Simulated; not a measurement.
Trial structure: GaBr3 (intended: SMILES [Br][Ga]([Br])[Br]), every atom displaced at random, sigma 0.10 A.

```xyz
4

Ga    -0.0059    -0.1059    -0.0821
Br     2.3180    -0.3218    -0.6118
Br    -0.7665    -1.0596     1.8748
Br    -1.5455     1.4873    -1.1808
```
Charge 0, spin multiplicity 1.

Problem. Does this structure survive relaxation with B3LYP (VWN5)/def2-TZVP, restricted, and what comes out?

Solution. After 4 energy evaluations the energy has fallen by 29.49 kJ/mol and the intended bonds are there. The end point (D3h): minimum.

Final geometry:
```xyz
4

Ga     0.0000     0.0000     0.0000
Br     2.1662    -0.2823    -0.6672
Br    -0.7768    -1.0920     1.8496
Br    -1.3893     1.3744    -1.1823
```

Bonds are judged by distance (1.2 times the sum of covalent radii, 1.32 for bridging hydrogen, 1.5 where pieces are held stiffly; atoms across a flat four-ring of two O, N, S or halogen bridges, and doubly bridged s-block atoms, are not joined).
